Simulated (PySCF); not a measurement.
Homolysis of single bonds, series allyl-X. Gas-phase values, no solvent. One relaxed conformer stands for each flexible species; it need not be the lowest. Strings in code marks are SMILES.

The four lowest singlet excitations (Tamm–Dancoff). Computed with PySCF 2.14.0 with PBE-D3(BJ)/def2-TZVP // PBE0-D4/def2-TZVP. Excitations are Tamm–Dancoff values on a coarser integration grid. The basis has no diffuse functions, so Rydberg states are missing or too high.

```
state  energy (eV)  wavelength (nm)  oscillator strength
-----  -----------  ---------------  -------------------
S1            5.61              221                0.012
S2            6.74              184                0.045
S3            6.81              182                0.007
S4            6.85              181                0.007
```

### Question
Say which member gives these states.
(A) `C=CCCC` (C–C–C–C torsion 120°, C–C–C–C torsion -65°)
(B) `C=CCN`
(C) `[C-]#[N+]CC=C`
(D) `C=CCOC` (C–C–C–O torsion -130°, C–C–O–C torsion -177°)

### Answer
C, `[C-]#[N+]CC=C`
